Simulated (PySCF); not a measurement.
These 7 structures share the formula C7H12GaN. Method: PBE0-D3(BJ)/def2-SVP geometry optimisation, gas phase in PySCF 2.14.0. One conformer each; no zero-point energy, no entropy. No frequencies were run at this level. Point groups hold within 0.08 Å.

Question: Rank from lowest to highest electronic energy at this level (kcal/mol).
A. `Cc1ccc[n+]([GaH3-])c1C`
B. `[CH3:1][C:2]#[C:3][C@H:4]1[CH2:5][CH2:6][N:7]([GaH2:8])[CH2:9]1` with C6–N7–Ga8–H -24° and 170°, C3–C4–C5–C6 88°, C4–C5–C6–N7 -1°, C5–C6–N7–Ga8 -94°, C6–N7–C9–C4 -48°
C. `[CH3:1][CH2:2][GaH2-:3][n+:4]1[cH:5][cH:6][cH:7][cH:8][cH:9]1` with C1–C2–Ga3–N4 56°, C2–Ga3–N4–C5 84°
D. `[CH3:1][CH2:2][c:3]1[cH:4][cH:5][n+:6]([GaH3-:7])[cH:8][cH:9]1` with C1–C2–C3–C4 88°
E. `[CH3:1][Ga@@H-:2]([NH3+:3])[c:4]1[cH:5][cH:6][cH:7][cH:8][cH:9]1` with C1–Ga2–C4–C5 -11°
F. `[CH3:1][N@@H+:2]([GaH3-:3])[c:4]1[cH:5][cH:6][cH:7][cH:8][cH:9]1` with C1–N2–C4–C5 -40°
G. `[CH2:1]=[C:2]([CH3:3])[C@@H:4]([C:5]#[C:6][CH3:7])[NH:8][GaH2:9]` with C1–C2–C4–C5 -117°, C2–C4–N8–Ga9 -117°

Answer: E (0.0), A (8.9), D (13.0), C (15.5), F (19.1), B (54.8), G (70.9).

Neighbours under 2.5 kcal/mol apart (CCc1cc[n+]([GaH3-])cc1 and C[CH2][GaH2-][n+]1ccccc1) can change places with a better method, another conformer or zero-point energy.

```csv
SMILES,E (Eh),E rel (kcal/mol),dipole (D),point group,"A, B, C (MHz)"
[CH3][Ga@@H-]([NH3+])[c]1ccccc1,-2252.48429,0.0,4.83,C1,"2394, 671.6, 614.0"
Cc1ccc[n+]([GaH3-])c1C,-2252.47013,8.9,6.67,–,"2208, 704.9, 542.1"
CCc1cc[n+]([GaH3-])cc1,-2252.46353,13.0,7.70,Cs,"4231, 434.1, 412.0"
C[CH2][GaH2-][n+]1ccccc1,-2252.45961,15.5,6.34,C1,"2099, 691.2, 632.4"
C[N@@H+]([GaH3-])c1ccccc1,-2252.45380,19.1,4.53,C1,"2182, 625.0, 582.6"
CC#C[C@H]1CC[N]([GaH2])C1,-2252.39701,54.8,2.31,C1,"1546, 1155, 793.7"
C=C(C)[C@@H](C#CC)[NH][GaH2],-2252.37126,70.9,1.30,C1,"1182, 790.1, 509.6"
```

Question: How do the relative energies change in single points at PBE0/pcSseg-1 (no added dispersion term) on the same geometries?

Answer: 
```csv
SMILES,PBE0-D3(BJ)/def2-SVP (kcal/mol),PBE0/pcSseg-1 (kcal/mol),shift
[CH3][Ga@@H-]([NH3+])[c]1ccccc1,0.0,0.0,0.0
Cc1ccc[n+]([GaH3-])c1C,8.9,11.7,+2.8
CCc1cc[n+]([GaH3-])cc1,13.0,14.7,+1.7
C[CH2][GaH2-][n+]1ccccc1,15.5,16.1,+0.6
C[N@@H+]([GaH3-])c1ccccc1,19.1,22.4,+3.3
CC#C[C@H]1CC[N]([GaH2])C1,54.8,56.6,+1.8
C=C(C)[C@@H](C#CC)[NH][GaH2],70.9,69.2,-1.7
```

Each column counts from its own lowest isomer. The order is unchanged; the largest shift is 3.3 kcal/mol.

Wall time of the runs with 21 atoms in the input: PBE0/pcSseg-1 NMR shielding (7 runs), 41 s to 2.3 min each; PBE0-D3(BJ)/def2-SVP geometry optimisation (7 runs), 3.5 to 31 min each. They ran on one thread of various Arm Neoverse processors. The times give a sense of scale, and aren't a controlled comparison. The hosts were shared with other jobs, which can slow a run.
